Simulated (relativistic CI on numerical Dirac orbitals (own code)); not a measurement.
F4+ to Ts4+: a trend down a group

Computed by Dirac-Coulomb-Breit CI, separate exchange-only KLI orbitals for each configuration, QED by a radiative potential, unscaled Slater integrals (own radial code, finite nucleus).

Each species is treated in one configuration, given outside its closed core. Radial values are for the open shell of highest l, unscaled and averaged over j; ζ includes the Breit term. Labels give the leading LS character, summed over repeated terms.

| Ion | Configuration | Its lowest level | LS weight (%) | ζ (cm⁻¹) | g_J | g√(J(J+1)) | Next level | E (cm⁻¹) |
| --- | --- | --- | --- | --- | --- | --- | --- | --- |
| F4+ | 2p | ²P°1/2 | 100 | 505.7 | 0.665 | 0.58 | ²P°3/2 | 761 |
| Cl4+ | 3p | ²P°1/2 | 100 | 1005 | 0.666 | 0.58 | ²P°3/2 | 1511 |
| Br4+ | 4p | ²P°1/2 | 100 | 4048 | 0.666 | 0.58 | ²P°3/2 | 6085.6 |
| I4+ | 5p | ²P°1/2 | 100 | 8156 | 0.666 | 0.58 | ²P°3/2 | 12254 |
| At4+ | 6p | ²P°1/2 | 100 | 24460 | 0.666 | 0.58 | ²P°3/2 | 36711 |
| Ts4+ | 7p | ? | ? | ? | ? | ? | ? | ? |

Fill in the row of Ts4+.

Its lowest level ²P°1/2; LS weight (%) 100; ζ (cm⁻¹) 65330; g_J 0.665; g√(J(J+1)) 0.58; Next level ²P°3/2; E (cm⁻¹) 97913.

Timing: 6 timed runs behind this took 0.06 to 0.24 s of wall time each (median 0.097 s), on one thread (processor not recorded).
